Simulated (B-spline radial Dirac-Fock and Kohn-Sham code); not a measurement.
## Auger decay of the 4f5/2 hole in Cf⁵⁺

System: Cf⁵⁺ in the configuration [Rn] 5f7, inside a Watson sphere of charge -5 and radius 1.8 Å (a model of the Madelung potential; inside it an electron's potential energy is raised by 40.0 eV).

The run's input, task.json:

```json
{"items": [{
  "Z": 98,
  "q": 5,
  "cfg": [[1, 0, 2], [2, 0, 2], [2, 1, 6], [3, 0, 2], [3, 1, 6], [3, 2, 10], [4, 0, 2], [4, 1, 6], [4, 2, 10], [4, 3, 14], [5, 0, 2], [5, 1, 6], [5, 2, 10], [5, 3, 7], [6, 0, 2], [6, 1, 6]],
  "A": 251,
  "rrms": 5.8435,
  "watson": [-5, 1.8],
  "do": ["binding", "quiet", "decay"],
  "holes": ["K", "L1", "L2", "L3", "M1", "M2", "M3", "M4", "M5", "N1", "N2", "N3", "N4", "N5", "N6", "N7"]
}]}
```

Command: `python xray_run.py task.json out`

Level of theory: independent-particle rates on relativistic LDA orbitals of the hole state (multipoles up to L = 3, Coulomb Auger matrix elements, transition energies from Dirac-Fock); an atomic code on a B-spline grid. Kinetic energies are configuration averages from the vacuum level; the two-hole energies are estimated from single-hole states.

```
transition  kinetic energy (eV)  width (meV)  share (%)
   N6-O2O5                11.91         7.62        1.4
   N6-O1O6                62.74         41.9        7.7
   N6-O1O7                64.74         8.64        1.6
   N6-O3O4                83.66         43.4        8.0
   N6-O3O5                98.06         31.9        5.9
   N6-O2O6                142.8         39.3        7.2
   N6-O2O7                144.5         8.08        1.5
   N6-O4O5                216.7         10.6        2.0
   N6-O3O6                226.7         61.6       11.3
   N6-O4O6                347.7         55.5       10.2
   N6-O5O6                359.9         82.7       15.2
   N6-O6P1                437.3         7.79        1.4
   N6-O6P2                466.0         7.37        1.4
   N6-O6P3                483.6         11.0        2.0
   N6-O6O6                489.0         23.1        4.3
   N6-O6O7                490.9         38.3        7.0
```

The listed channels hold 88 % of the non-radiative rate. Summed by principal shells, of 0.543 eV in all: NOO 87.7 %, NOP 12.1 %.

Values without a named source are computed, but for edge energies of neutral atoms, which are taken from tables.
